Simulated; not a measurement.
Reactions of CH₃BrClFSi, SMILES `F[SiH2]C(Cl)Br`.

Calculated with an electronic-structure code (gas phase, PBE0-D4/def2-TZVP geometries, no zero-point term in ΔE). CBS: MP2 limit from def2 TZ/QZ plus the TZ coupled-cluster correction, frozen cores. This one scheme is used for every species. For Br, Ga, Se outer-core shells are correlated without core-valence functions, which leaves a few kJ/mol of doubt a bond. Scalar relativity is left out up to krypton. Each species was taken in one conformer, which may not be the lowest.

(1) Order these by ΔE at CCSD(T)/CBS, lowest first. (An estimate is asked.)
A. `F[SiH2]C(Cl)Br` + `F[SiH](F)F` → `F[SiH2][SiH](F)F` + `FC(Cl)Br`
B. `F[SiH2]C(Cl)Br` + `C=[CH][AlH][CH3]` → `[CH3][AlH][SiH2]F` + `C=CC(Cl)Br`
C. `F[SiH2]C(Cl)Br` + `[F][GaH2]` → `F[SiH2][GaH2]` + `FC(Cl)Br`
D. `F[SiH2]C(Cl)Br` + `B[SeH]` → `B[Se][SiH2]F` + `ClCBr`
E. `F[SiH2]C(Cl)Br` + `CCl` → `C[SiH2]F` + `ClC(Cl)Br`
F. `F[SiH2]C(Cl)Br` + `OBS` → `F[SiH2]OBS` + `ClCBr`
G. `F[SiH2]C(Cl)Br` + NH₃ → `N[SiH2]F` + `ClCBr`
H. `F[SiH2]C(Cl)Br` + H–F → `FC(Cl)Br` + `F[SiH3]`

Largest T1 diagnostic: 0.014, for `[F][GaH2]`.

Results:

(1) F (-108.1 kJ/mol), G (-70.3 kJ/mol), D (-58.9 kJ/mol), E (+8.0 kJ/mol), B (+37.5 kJ/mol), H (+90.6 kJ/mol), C (+181.8 kJ/mol), A (+275.0 kJ/mol).

Wall-clock times of runs on species here (2 to 11 atoms): PBE0-D4/def2-TZVP relaxation (21 runs), 0.76 s to 2.5 min each; PBE0-D4/def2-TZVP vibrational analysis (18 runs), 1.2 s to 2.9 min each. They ran on 2 to 4 threads of various AMD EPYC, Arm Neoverse and Intel Xeon processors (where recorded). Some hosts were shared, and the program was a development build.
